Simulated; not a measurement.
Calculated with an electronic-structure code (gas phase, PBE0-D4/def2-TZVP geometries, no zero-point term in ΔE). CCSD(T)/CBS is the MP2 limit (def2-TZVPP, def2-QZVPP) plus CCSD(T) − MP2 in def2-TZVPP, frozen cores. This one scheme is used for every species. DFT in def2-TZVPP. For Ge outer-core shells are correlated without core-valence functions, which leaves a few kJ/mol of doubt a bond. Scalar relativity is left out up to krypton. Each species was taken in one conformer, which may not be the lowest.

Consider the ligand exchange at a Ge–O bond: `O=C[O][GeH3]` + `S[SiH2]Cl` → `Cl[SiH2][S][GeH3]` + `O=CO`.

| level | ΔE (eV) |
| --- | --- |
| PBE | -0.19 |
| revPBE | -0.19 |
| CCSD/def2-SVP | -0.05 |
| CCSD(T)/def2-SVP | -0.05 |

Problem. What does CCSD(T)/CBS give? (Best estimate.)

Solution. Computed: -0.16 eV. The listed levels differ from it by -0.03, -0.03, 0.11, 0.11 eV.

Largest T1 diagnostic among the species: 0.016.

Leaving LDA and LC-ωPBE aside and taking each functional with its dispersion term where it has one, the values, not all of them listed here, spread over 0.16 eV, from HSE06-D4 to CAM-B3LYP-D4. At CCSD(T), def2-SVP lies +0.10 eV from the extrapolated value and def2-TZVPP +0.05 eV.

CCSD(T)/CBS has its own doubt, a few kJ/mol and more with outer-core shells, so smaller differences from it don't rank the levels.

Wall-clock times of runs on species here (5 to 8 atoms): LC-wPBE/def2-TZVPP single point (2 runs), 1.6 to 1.9 s each; CCSD(T)/def2-QZVPP single point, 8 min. They ran on 2 threads of AMD EPYC or Intel Xeon 6975P-C. The hosts were shared with other jobs. The program was a development build.
